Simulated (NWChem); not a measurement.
Ga$_{2}$Cl$_{6}$; SMILES of its parts [Cl][Ga]([Cl])[Cl].[Cl][Ga]([Cl])[Cl]

```xyz
8

Ga     0.0000     1.6532     0.0000
Ga     0.0000    -1.6532     0.0000
Cl     0.0000     0.0000     1.6791
Cl     1.8903     2.6597     0.0000
Cl    -1.8903     2.6597     0.0000
Cl     0.0000     0.0000    -1.6791
Cl     1.8903    -2.6597     0.0000
Cl    -1.8903    -2.6597     0.0000
```
Atoms are numbered in this order, from 1.

Program: NWChem. Pople sets run with spherical d functions. Geometry: optimised at PBE-D3(BJ)/def2-SVP. No frequency run checked for a minimum. Field at 589 nm.

Task: Estimate the computed values for B3LYP/6-31G*. Quantities: isotropic polarisability (bohr³); anisotropy (bohr³).

Result: 
```yaml
isotropic polarisability (bohr³): 116.7
anisotropy (bohr³): 42.1
```
